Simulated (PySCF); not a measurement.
C2H9ClOSi2. Atoms are numbered in the order given.

```xyz
15

C     -1.5165    -1.7763    -0.0966
Si    -0.7498    -0.0714    -0.1422
C     -1.8660     1.2411    -0.8650
Cl    -0.2574     0.4787     1.8286
O      0.6763    -0.1173    -1.0152
Si     2.3280    -0.0685    -0.7113
H     -2.4601    -1.7698     0.4849
H     -0.8243    -2.5029     0.3732
H     -1.7407    -2.1230    -1.1262
H     -1.3742     2.2332    -0.8291
H     -2.0983     1.0047    -1.9236
H     -2.8186     1.3030    -0.3018
H      2.7334     1.2712    -0.1624
H      3.0206    -0.3007    -2.0222
H      2.7280    -1.1451     0.2608
```

Coordinates come from a PBE-D3(BJ)/def2-SVP optimisation. Other conformers were not sampled.

Calculation: PySCF with PBE/def2-TZVP.

ESP charges are fitted to the potential on shells at 1.4 to 2.0 van der Waals radii. Atomic charges (e):

```tsv
atom	Mulliken	Löwdin	IAO	meta-Löwdin	ESP fit
C1	-0.45	-0.44	-0.75	-0.62	-0.82
Si2	0.52	-0.17	1.26	1.12	0.83
C3	-0.44	-0.44	-0.75	-0.62	-0.87
Cl4	-0.26	0.20	-0.34	-0.33	-0.24
O5	-0.35	0.00	-0.84	-0.79	-0.35
Si6	0.25	0.13	0.80	0.68	0.29
H7	0.14	0.14	0.17	0.14	0.21
H8	0.14	0.14	0.17	0.14	0.21
H9	0.13	0.14	0.17	0.14	0.23
H10	0.14	0.14	0.17	0.14	0.22
H11	0.13	0.14	0.17	0.14	0.24
H12	0.14	0.14	0.17	0.14	0.23
H13	-0.03	-0.04	-0.13	-0.10	-0.06
H14	-0.03	-0.04	-0.12	-0.09	-0.05
H15	-0.03	-0.04	-0.13	-0.10	-0.06
```

Q: Give the Mayer and Wiberg (Löwdin basis) orders of the bonds. (Estimate from the structure and the level; the computed values follow.)

A: 
```
bond     Mayer  Wiberg
-------  -----  ------
C1–Si2    1.01    1.20
Si2–C3    1.01    1.20
Si2–Cl4   1.12    1.68
Si2–O5    1.14    1.51
O5–Si6    1.14    1.56
C1–H7     0.94    0.90
C1–H8     0.94    0.89
C1–H9     0.94    0.89
C3–H10    0.94    0.89
C3–H11    0.94    0.89
C3–H12    0.94    0.90
Si6–H13   0.93    0.97
Si6–H14   0.94    0.97
Si6–H15   0.93    0.97
```
